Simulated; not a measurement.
A geometry optimisation was started from the structure below. Cl4HSi2 (intended: SMILES Cl[SiH][Si](Cl)(Cl)Cl), positions of Si3 and Cl4 exchanged.

```xyz
7

Cl     2.5670    -1.2334    -0.0489
Si     1.2527     0.1439    -0.7155
Si    -1.1124    -0.5372     2.1300
Cl    -0.8632    -0.0677     0.1620
Cl    -1.9101    -1.4739    -0.8706
Cl    -1.8080     1.7109    -0.1308
H      1.8741     1.4573    -0.5263
```
Charge 0, spin multiplicity 2.

Method: PBE0/def2-TZVP, unrestricted.

After 49 energy evaluations the energy has fallen by 252.5 kcal/mol and it ends as a complex of Cl3HSi + ClSi (closest contact Cl1···Si3 3.0 Å). Against the start: No longer counted as bonds: Si2–Cl4 (2.30 → 4.34 Å), Cl4–Cl5 (2.03 → 4.25 Å), Cl4–Cl6 (2.04 → 4.37 Å). Newly counted as bonds: Si2–Cl5 (3.56 → 2.02 Å), Si2–Cl6 (3.49 → 2.02 Å). The end point (C1): very flat minimum (lowest mode 12 cm⁻¹; its symmetry is not resolved).

Final geometry:
```xyz
7

Cl     1.3922    -0.5637     0.5378
Si     0.5374     0.3753    -1.0778
Si    -0.3566    -0.4070     2.9512
Cl    -2.0115    -1.2656     2.0219
Cl    -0.7081    -0.9172    -2.0093
Cl    -0.4761     2.0043    -0.4406
H      1.6229     0.7738    -1.9833
```

Another start of this set ends 29.7 kcal/mol lower at this level (the intended structure, SMILES Cl[SiH][Si](Cl)(Cl)Cl; C1). At the end point <S²> = 0.76. Which piece holds the spin is not read from the run. Bonds are judged by distance (1.2 times the sum of covalent radii, 1.32 for bridging hydrogen, 1.5 where pieces are held stiffly; atoms across a flat four-ring of two O, N, S or halogen bridges, and doubly bridged s-block atoms, are not joined).
